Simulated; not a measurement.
A set of 12 reactions (group exchange), with CCSD(T)/CBS values in kJ/mol:

```
                                                                               reaction      ΔE
                 `C/C(S)=[CH]/[GaH2]` + `C#C[SiH2]N` → `C#C[SiH2][GaH2]` + `C/C(S)=C/N`   100.9
                                   `Cl[SiH2][S][SbH2]` + CH₄ → `C[SiH2][S][SbH2]` + HCl   104.6
                      `CO/C=[N]/[GaH2]` + `C[SiH2]C=N` → `N=C[SiH2][GaH2]` + `C/N=C/OC`    31.5
             `FC(F)O[C@@H](F)[C@H](F)C(F)F` + CH₄ → `C[C@H](F)[C@H](F)C(F)F` + `OC(F)F`   -29.5
                                          `FCC#[C][GaH2]` + `CF` → `FCC#CCF` + `[GaH3]`    78.0
                              `F[SiH2]C[SiH3]` + `NC(F)S` → `NC([SiH3])S` + `FC[SiH2]F`    79.8
      `[BH2][GeH]([CH3])[SiH3]` + `[OH][SbH2]` → `[OH][SbH][SiH3]` + `[BH2][GeH2][CH3]`    -7.0
                                                      `C[Se]CF` + BH₃ → `B[Se]CF` + CH₄  -146.9
             `[CH3][Al]([CH3])[GaH2]` + `FCBCl` → `FC[B](Cl)[GaH2]` + `[CH3][AlH][CH3]`    25.5
                                     `NC[NH][InH2]` + `BBCC` → `BB[CH2][InH2]` + `CNCN`    38.8
`N=C(Cl)[SiH2][SiH3]` + `O[SiH]([SiH3])Cl` → `O[SiH](Cl)[SiH2][SiH3]` + `N=C([SiH3])Cl`   -13.9
                `C[O][Ga]([NH2])[OH]` + `F/C=C/Br` → `[NH2][Ga]([OH])[Br]` + `CO/C=C/F`   -72.5
```

Gas-phase electronic energies from the program, PBE0-D4/def2-TZVP geometries. CBS: MP2 limit from def2 TZ/QZ plus the TZ coupled-cluster correction, frozen cores. This one scheme is used for every species. Double bonds are as drawn, so ΔE can hold a change between cis and trans. DFT in def2-TZVPP. B3LYP here is the variant with VWN-RPA as its local correlation; programs differ in this. Elements past krypton have def2 core potentials. For Br, Ga, Ge, In, Sb, Se outer-core shells are correlated without core-valence functions, which leaves a few kJ/mol of doubt a bond. Scalar relativity is left out up to krypton. Each species was taken in one conformer, which may not be the lowest. Close contacts that the SMILES don't draw, and that count in the energies: Ga···S 2.63 Å in `C/C(S)=[CH]/[GaH2]`; Ga···N 2.14 Å in `N=C[SiH2][GaH2]`; In···N 2.43 Å in `NC[NH][InH2]`.

Give the mean, mean absolute and largest difference (level minus CCSD(T)/CBS, kJ/mol) for: PBE-D4, r2SCAN-D4, PBE0-D4, B3LYP-D4, ωB97X-V, B2PLYP, PBE, B3LYP, HF/def2-TZVPP, SCS-MP2/def2-TZVPP, CCSD(T)/def2-TZVPP, SCS-MP2/def2-QZVPP, HF/CBS(def2), MP2/CBS(def2). (Estimate.)

Computed: 
| level | mean | mean absolute | largest |
| --- | --- | --- | --- |
| PBE-D4 | -6.2 | 8.6 | -33.8 |
| r2SCAN-D4 | -2.0 | 6.4 | -16.4 |
| PBE0-D4 | -5.2 | 7.7 | -26.8 |
| B3LYP-D4 | -1.8 | 4.8 | -21.0 |
| ωB97X-V | -1.3 | 5.1 | -15.0 |
| B2PLYP | 0.0 | 3.4 | -12.1 |
| PBE | -6.4 | 8.8 | -36.8 |
| B3LYP | -1.9 | 5.4 | -26.1 |
| HF/def2-TZVPP | 3.0 | 9.6 | 19.7 |
| SCS-MP2/def2-TZVPP | 2.7 | 3.0 | 7.8 |
| CCSD(T)/def2-TZVPP | 0.2 | 2.1 | 5.0 |
| SCS-MP2/def2-QZVPP | 2.7 | 3.4 | 10.4 |
| HF/CBS(def2) | 3.4 | 9.9 | 19.3 |
| MP2/CBS(def2) | 1.7 | 3.5 | 9.1 |

The largest T1 diagnostic in the set is 0.015, for `CO/C=[N]/[GaH2]` (customary mark 0.02).

CCSD(T)/CBS is a level of theory with its own doubt, and the functionals carry their triple-zeta basis error, so these figures describe this set and don't rank the functionals.

Wall times of runs on species here (2 to 15 atoms): PBE-D4/def2-TZVPP single point (46 runs), 0.25 to 16 s each on 2 to 4 threads, plus one NVIDIA H100 GPU for 2 of the runs; B3LYP-D4/def2-TZVPP single point (46 runs), 0.25 to 17 s each on 2 to 4 threads, plus one NVIDIA H100 GPU for 2 of the runs; CCSD(T)/def2-QZVPP single point (5 runs), 0.95 to 29 s each on 2 threads; wB97X-V/def2-TZVPP single point (46 runs), 0.6 to 16 s each on 2 to 4 threads, plus one NVIDIA H100 GPU for 2 of the runs; PBE0-D4/def2-TZVP relaxation (46 runs), 0.65 s to 2 min each on 2 to 4 threads, plus one NVIDIA H100 GPU for 2 of the runs; PBE0-D4/def2-TZVP vibrational analysis (42 runs), 1.5 s to 5.1 min each on 2 to 4 threads, plus one NVIDIA H100 GPU for 2 of the runs. They ran on various AMD EPYC, Arm Neoverse and Intel Xeon processors (where recorded). Some hosts and some GPUs were shared, so the times are rough. The program was a development build.
